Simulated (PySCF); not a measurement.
Mapped SMILES: `[CH3:1][C@H:2]1[CH2:3][C@@H:4]([SiH3:5])[CH2:6]1`. Each H is labelled by its parent atom. Ha(C3), Ha(C6) are cis to C1 on the ring; Hb(C3), Hb(C6) are trans to C1 on the ring.

Geometry: PBE0-D3(BJ)/def2-SVP; GIAO shifts from PySCF 2.14.0 with density-fitted response routines, gas phase, non-relativistic, averaged over equivalent atoms.

At KT3/pcSseg-1 (169 basis functions, 30 s wall time on 1 thread of an Arm Neoverse V1, shared host):
```json
{"atoms": "C2", "δ (ppm)": "38.7"}
{"atoms": "C3/C6", "δ (ppm)": "37.7"}
{"atoms": "C1", "δ (ppm)": "23.6"}
{"atoms": "C4", "δ (ppm)": "16.5"}
{"atoms": "Si5", "δ (ppm)": "-61.3"}
{"atoms": "H(Si5)", "δ (ppm)": "3.68"}
{"atoms": "H(C2)", "δ (ppm)": "2.51"}
{"atoms": "Hb(C3)/Hb(C6)", "δ (ppm)": "2.17"}
{"atoms": "H(C4)", "δ (ppm)": "1.74"}
{"atoms": "Ha(C3)/Ha(C6)", "δ (ppm)": "1.45"}
{"atoms": "H(C1)", "δ (ppm)": "1.04"}
```

Shifts are taken against calculated references (same method and geometry level): ¹³C (182.31 ppm), ²⁹Si (365.51 ppm), ¹H (31.32 ppm) against TMS.

Predict the values at PBE0/pcSseg-1 on the same geometry.

Results:


```json
{"atoms": "C2", "δ at PBE0/pcSseg-1": "34.9", "change": "-3.8"}
{"atoms": "C3/C6", "δ at PBE0/pcSseg-1": "35.6", "change": "-2.1"}
{"atoms": "C1", "δ at PBE0/pcSseg-1": "23.1", "change": "-0.5"}
{"atoms": "C4", "δ at PBE0/pcSseg-1": "12.9", "change": "-3.6"}
{"atoms": "Si5", "δ at PBE0/pcSseg-1": "-60.0", "change": "+1.3"}
{"atoms": "H(Si5)", "δ at PBE0/pcSseg-1": "3.81", "change": "+0.13"}
{"atoms": "H(C2)", "δ at PBE0/pcSseg-1": "2.36", "change": "-0.15"}
{"atoms": "Hb(C3)/Hb(C6)", "δ at PBE0/pcSseg-1": "2.06", "change": "-0.11"}
{"atoms": "H(C4)", "δ at PBE0/pcSseg-1": "1.58", "change": "-0.16"}
{"atoms": "Ha(C3)/Ha(C6)", "δ at PBE0/pcSseg-1": "1.36", "change": "-0.09"}
{"atoms": "H(C1)", "δ at PBE0/pcSseg-1": "1.02", "change": "-0.02"}
```

References, each an isolated molecule treated in the same way: TMS for ¹³C (184.41 ppm), ²⁹Si (351.99 ppm), ¹H (31.27 ppm).

The largest change is at C2 (sp3 CH in a ring). Cost: 169 basis functions, 22 s wall time on 1 thread of an Arm Neoverse V1, shared host. The order of the carbon signals changes between the two levels.
